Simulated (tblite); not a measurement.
Computed values, GFN2-xTB/tblite, gas phase, harmonic and unscaled. Errors from tens to a few hundred cm⁻¹ against measured bands are possible. One conformer each. Open shells enter through the occupations alone, without spin polarisation, and single modes of such species can be off by tens of per cent. Thermal functions are those of the rigid rotor and harmonic oscillator, without mixing of conformers.

Problem. Order these by their ideal-gas entropy at 500 K and 1 bar, highest first (cal/(mol K)).
A. `S(c1cnsn1)[C](F)F` [radical]
B. `F[C@H]1CC2(C[C@H](F)C2)C1`
C. `[CH2]C1=CC=C(C=C)S1` [radical]
D. `[S@@](/C(=C/C)C=O)([CH2])=O` [radical]
E. `[CH2]COCOCC` [radical]
F. `C#Cc1ccco1`
G. `Cc1ccccc1[S]` [radical]

Solution. D (124.4), E (119.6), A (114.8), B (111.8), C (108.7), G (106.7), F (92.1).

| SMILES | atoms | mass (u) | symmetry number | modes under 300 cm⁻¹ | ZPE (kcal/mol) | S translation (cal/(mol K)) | S rotation | S vibration | S spin | S | Cp |
| --- | --- | --- | --- | --- | --- | --- | --- | --- | --- | --- | --- |
| [CH2][S@@](=O)/C(C=O)=C/C | 15 | 131.02 | 1 | 8 | 65.5 | 43.1 | 30.5 | 49.5 | 1.4 | 124.4 | 50.0 |
| [CH2]COCOCC | 18 | 103.08 | 1 | 7 | 93.8 | 42.4 | 29.7 | 46.2 | 1.4 | 119.6 | 51.1 |
| F[C](F)Sc1cnsn1 | 10 | 166.95 | 1 | 5 | 26.8 | 43.8 | 31.4 | 38.1 | 1.4 | 114.8 | 40.5 |
| F[C@H]1CC2(C[C@H](F)C2)C1 | 19 | 132.08 | 2 | 5 | 97.5 | 43.1 | 29.2 | 39.5 | 0.0 | 111.8 | 54.3 |
| [CH2]c1ccc(C=C)s1 | 15 | 123.03 | 1 | 4 | 69.9 | 42.9 | 30.0 | 34.4 | 1.4 | 108.7 | 47.7 |
| Cc1ccccc1[S] | 15 | 123.03 | 1 | 4 | 72.1 | 42.9 | 30.1 | 32.2 | 1.4 | 106.7 | 45.3 |
| C#Cc1ccco1 | 11 | 92.03 | 1 | 2 | 48.3 | 42.1 | 28.3 | 21.8 | 0.0 | 92.1 | 35.4 |

Entropies and Cp are for 500 K and 1 bar.

Run times: 7 timed runs behind this (GFN2-xTB harmonic vibrations; inputs of 10 to 19 atoms) needed 0.17 to 0.58 s of wall time each (median 0.42 s), on one thread of various AMD EPYC, Arm Neoverse and Intel Xeon processors. The hosts were shared, so the times are rough.
